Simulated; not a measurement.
Species: C₄H₅FO, net charge 0, singlet state. 
Structure (B3LYP-D3(BJ)/def2-TZVP minimum search):
```xyz
11

C     -1.9598    -0.3652    -0.6546
C     -0.9815    -0.0685     0.1812
F     -1.1389     0.9442     1.0734
C      0.3674    -0.6940     0.2898
C      1.4753     0.2397    -0.1686
O      2.4005    -0.1159    -0.8464
H     -1.8332    -1.1622    -1.3713
H     -2.8941     0.1764    -0.6333
H      0.4222    -1.6148    -0.2876
H      0.5605    -0.9314     1.3434
H      1.3825     1.2896     0.1722
```

Basis-set convergence of Hartree-Fock and CCSD(T) correlation energies (hartree) with the program. Correlated levels leave the core frozen unless marked. No spin-orbit coupling. Non-relativistic.

```
basis    functions       E(HF)  E(corr, CCSD(T))  rough core time
-------  ---------  ----------  ----------------  ---------------
cc-pVDZ        109  -328.67029          -0.96544             20 s
cc-pVTZ        250           …                 …            8 min
```

### Question
Fill in the missing entries.

### Answer

- cc-pVTZ, E(HF): -328.76989
- cc-pVTZ, E(corr, CCSD(T)): -1.19741
